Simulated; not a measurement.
Spin states of Ta(O)Cl3, started from a rough parent molecule geometry. Each multiplicity (1, 3) was relaxed separately from this start (or a copy with other small noise):

```xyz
5

Ta     0.1081     0.0794    -0.1252
O      1.2333     0.7349    -1.1979
Cl     1.0799    -0.9478     1.6350
Cl    -1.1929    -1.4623    -1.0478
Cl    -1.2283     1.5957     0.7358
```

Charge 0. Energies are electronic, without zero-point terms. Runs at multiplicity 5 are not shown (unconverged, doubtful or too high), so this orders the listed states alone. The multiplicity alone is fixed; the spatial state is the one that the search reached.

### Question
Which multiplicity is lowest with PBE0/def2-TZVP with def2 ECPs (unrestricted), and by how much?

### Answer
Singlet < triplet. The singlet lies lowest; the triplet follows 91.8 kcal/mol above it.

```tsv
state	ΔE (kcal/mol)	<S²>	point group	bonding	Hessian
singlet	0.0	0.00	C3v	same bonds, tetrahedral	minimum
triplet	91.8	2.01	C1	same bonds, four-coordinate with largest angles of 136° and 130°	minimum
```

- singlet: distances Ta1–O2 1.701 Å, Ta1–Cl3 2.283 Å, Ta1–Cl4 2.283 Å, Ta1–Cl5 2.283 Å; angles at Ta1 107, 107, 107, 111, 111, 111°.
- triplet: distances Ta1–O2 1.892 Å, Ta1–Cl3 2.279 Å, Ta1–Cl4 2.292 Å, Ta1–Cl5 2.310 Å; angles at Ta1 79, 102, 102, 109, 130, 136°.

Spin–orbit coupling is left out, which matters for heavy atoms.
